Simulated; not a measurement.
[FeCp(CO)2(N2)]+ (C7H5FeN2O2⁺). The state is a triplet with charge 1. Geometry PBE-D4/def2-SVP; atoms count from 1.

```xyz
17

Fe   -0.302    0.492    0.129
C     1.334   -0.471   -0.929
C     0.101   -1.044   -1.348
C    -0.522   -1.603   -0.179
C     0.406   -1.495    0.935
C     1.531   -0.785    0.481
H     2.053    0.062   -1.565
H    -0.317   -1.027   -2.363
H    -1.488   -2.124   -0.150
H     0.231   -1.860    1.955
H     2.406   -0.497    1.080
C     0.556    1.940    0.907
O     1.087    2.807    1.439
C    -1.655    0.679    1.357
O    -2.480    0.786    2.148
N    -1.231    1.764   -1.551
N    -1.711    2.376   -2.347
```

Single mean-field runs in def2-TZVP are fitted with def2-universal-jkfit. At PBE0-D4/def2-TZVP a singlet of charge 1 lies 0.95 eV below the triplet, each at its own geometry.

(1) Estimate the Mulliken populations from the PBE0/def2-TZVP orbitals of the program.

(2) Where does the spin sit?

(3) And the Mayer bond orders between heavy atoms (over 0.3)?

## Answers

(1) 
```tsv
atom	charge (e)	spin (α − β)	d electrons
Fe1	0.26	2.14	6.69
C2	-0.06	-0.06	–
C3	-0.15	0.08	–
C4	-0.07	-0.10	–
C5	-0.13	0.05	–
C6	-0.11	0.00	–
H7	0.19	0.00	–
H8	0.18	0.00	–
H9	0.19	0.00	–
H10	0.19	0.00	–
H11	0.19	0.00	–
C12	0.08	-0.03	–
O13	0.03	-0.01	–
C14	0.07	-0.05	–
O15	0.02	-0.01	–
N16	0.08	0.01	–
N17	0.04	0.00	–
```
Mulliken values depend strongly on the basis.

(2) Summed by element: Fe 2.14, C -0.11, H 0.00, O -0.03, N 0.00, of 2 unpaired in all. Largest on single atoms: Fe1 2.14, C4 -0.10, C3 0.08.

(3) Fe1–C2 0.46 (2.17 Å); Fe1–C3 0.36 (2.17 Å); Fe1–C4 0.50 (2.13 Å); Fe1–C5 0.32 (2.26 Å); Fe1–C6 0.33 (2.26 Å); Fe1–C12 0.81 (1.85 Å); Fe1–C14 0.84 (1.84 Å); C2–C3 1.28 (1.42 Å); C2–C6 1.09 (1.46 Å); C3–C4 1.19 (1.44 Å); C4–C5 1.11 (1.45 Å); C5–C6 1.37 (1.41 Å); C12–O13 2.42 (1.15 Å); C14–O15 2.41 (1.15 Å); N16–N17 2.69 (1.11 Å).
